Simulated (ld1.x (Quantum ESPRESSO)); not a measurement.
## Pseudopotential generation for Th: PAW, PBEsol, fully relativistic.

```json
{
  "Element": "thorium",
  "Generator": "ld1.x (Quantum ESPRESSO) 7.5",
  "Type": "PAW",
  "Functional": "PBEsol",
  "Relativity": "fully relativistic",
  "Frozen core": "[Xe] 4f14",
  "Valence charge": "22",
  "Reference configuration": "5d10 5f0 6s2 6p6 6d2.5 7s1.5 7p0",
  "Partial waves": "6s (bound): rcut 1.95, rcutus 2.20 bohr; 7s (bound): rcut 1.95, rcutus 2.20 bohr; 6p (bound): rcut 2.40, rcutus 2.80 bohr; 7p (bound, empty): rcut 2.40, rcutus 2.80 bohr; 5d (bound): rcut 0.35, rcutus 0.45 bohr; 6d (bound): rcut 0.35, rcutus 0.45 bohr; 5f (bound, empty): rcut 1.50, rcutus 1.90 bohr; 5f channel at 3.5 Ry: rcut 1.50, rcutus 1.90 bohr",
  "Local potential": "all-electron potential smoothed inside 2.40 bohr (lloc = -1)",
  "Core correction": "Bessel-smoothed model core inside 0.30 bohr",
  "Augmentation charge": "BESSEL, radius 0.35 bohr"
}
```

Open shells are filled in proportion to 2j + 1 (rel_dist='average').

All-electron outer shells of the reference configuration (PBEsol, scalar-relativistic, ld1.x):

| shell | level (eV) | outermost node (bohr) | outermost maximum (bohr) |
| --- | --- | --- | --- |
| 5s | -282.69 | 0.39 | 0.66 |
| 5p | -189.94 | 0.42 | 0.73 |
| 5d | -90.32 | 0.44 | 0.83 |
| 6s | -45.42 | 0.81 | 1.42 |
| 6p | -22.87 | 0.93 | 1.67 |
| 7s | -4.25 | 1.82 | 3.53 |
| 5f | -3.34 | 0.46 | 1.15 |
| 6d | -2.81 | 1.13 | 2.46 |
| 7p | -1.14 | 2.28 | 4.95 |

(1) Does this generation succeed?

## Answers

(1) No. ld1.x (Quantum ESPRESSO) 7.5 stopped with "new_paw_hamiltonian: negative rho": the spherical valence density built from the smooth waves and the augmentation charge turned negative at some radius.

Run time: the run behind this lasted 0.77 s of wall time on one thread (processor not recorded).
